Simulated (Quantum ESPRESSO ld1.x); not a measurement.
These are the eigenvalues of the occupied orbitals of an atom or ion with whole-number occupations (eV). Method: non-relativistic Kohn-Sham, LDA (Slater exchange, Perdew-Zunger correlation), spin-unpolarised, spherical densities, point nucleus; computed with ld1.x of Quantum ESPRESSO 7.5.

| orbital | eigenvalue |
|---|---|
| 1s | -91510.075 |
| 2s | -15709.064 |
| 2p | -15176.049 |
| 3s | -3886.558 |
| 3p | -3627.801 |
| 3d | -3142.983 |
| 4s | -944.813 |
| 4p | -827.684 |
| 4d | -609.637 |
| 4f | -309.575 |
| 5s | -199.566 |
| 5p | -156.245 |
| 5d | -82.023 |
| 6s | -33.848 |
| 6p | -22.473 |
| 7s | -7.195 |

Which element is it, and in what charge state? The configuration may be excited.

Answer. Z = 88, radium, charge +1: Ra+ in [Rn] 7s1. The list shows which subshells hold electrons but not how many an open one holds; the 1s level, -3362.9 hartree, gives Z - s = 82.0 by -(Z - s)^2/2, which with screening narrows Z to a few neighbours, and the depths of the outer levels then fix element, charge and occupations together.

Timing: the calculation behind this took 0.65 s (wall time) on one thread (processor not recorded).
